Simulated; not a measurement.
Calculated with an electronic-structure code (gas phase, PBE0-D4/def2-TZVP geometries, no zero-point term in ΔE). CBS: MP2 limit from def2 TZ/QZ plus the TZ coupled-cluster correction, frozen cores. Functionals use def2-TZVPP. One conformer a species, not always the lowest.

`CCB(S)O[SiH3]` + `CNCN` → `CNC(N)[SiH3]` + `CCB(O)S`  (formal exchange of groups at the Si–O bond)

**Question.** Is it downhill or uphill in electronic energy at CCSD(T)/CBS, and by how much? (An estimate is asked.)

**Answer.** The calculation gave: Uphill: ΔE = +109.4 kJ/mol.

**Question.** What do these levels give: PBE0-D4, ωB97X-V, r2SCAN, PBE0, MP2/def2-QZVPP, SCS-MP2/def2-QZVPP? (Estimate.)

**Answer.** The calculation gave: PBE0-D4 99.4, ωB97X-V 107.7, r2SCAN 105.2, PBE0 100.0, MP2/def2-QZVPP 112.1, SCS-MP2/def2-QZVPP 116.8 kJ/mol.

Largest T1 diagnostic among the species: 0.012.

In def2-TZVPP, CCSD(T) changes the Hartree–Fock value by −27.4 kJ/mol (the triples alone add −4.1 kJ/mol) and MP2 changes it by −25.3 kJ/mol. From PBE to PBE0 (25 % exact exchange), in def2-TZVPP and without D4, ΔE moves by +8.1 kJ/mol.

Wall-clock times of runs on species here: CCSD(T)/def2-TZVPP single point (4 runs), 6 s to 17 min each. They ran on 2 to 4 threads of AMD EPYC 7R13 or Arm Neoverse V1, plus one NVIDIA H100 GPU for one of the runs. Shared hosts and GPUs; development build.
